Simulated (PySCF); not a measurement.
C₆H₄Cl, doublet, geometry from GFN2-xTB; PySCF with M06L/3-21G.

Starting point, a job that works:

Here is a job for PySCF.
```python
from pyscf import gto, scf, dft

mol = gto.M(
    atom='''
Cl   -1.23158168    1.78779842    0.11037424
C    -0.24903294    0.36150318    0.02231831
C    -0.86478632   -0.87848864   -0.02994881
C    -0.07467049   -2.02421734   -0.10069720
C     1.27785936   -1.85497640   -0.11452164
C     1.91899080   -0.65304962   -0.06459062
C     1.13002066    0.49346705    0.00617853
H    -1.94095717   -0.95740572   -0.01614208
H    -0.53509881   -2.99895891   -0.14217376
H     2.99461806   -0.57134804   -0.07824815
H     1.58803999    1.46971016    0.04777049
''',
    basis='3-21g',
    spin=1,
    verbose=5,
)

mf = dft.UKS(mol)
mf.xc = 'm06l'
mf.kernel()
```

It converges to -687.65980 Eh.

Edit:
```diff
     spin=1,
+    max_memory=4,
 )
```

### Question
What happens when this is run?

### Answer
max_memory was typed in GB, but PySCF reads MB. The program accepts it and gives the same energy as the correct input, -687.65980 Eh, so here the slip does no harm.

Edit:
```diff
     basis='3-21g',
-    spin=1,
+    spin=2,
 )
```

### Question
What happens when this is run?

### Answer
spin was given the multiplicity 2S+1, but PySCF reads 2S. The program stops before any SCF cycle: `RuntimeError: Electron number 57 and spin 2 are not consistent`.

Edit:
```diff
-H     2.99461806   -0.57134804   -0.07824815
+H     2.40302307   -0.61628391   -0.07073651
```

### Question
Predict the outcome of the edited job.

### Answer
Atom 10 was placed far too close to atom 6. The run ends without an error, but with the wrong result: -686.61704 Eh against -687.65980 Eh for the correct input (654.3 kcal/mol). Signs: nuclear repulsion 312.27 Eh in place of 307.09 Eh.
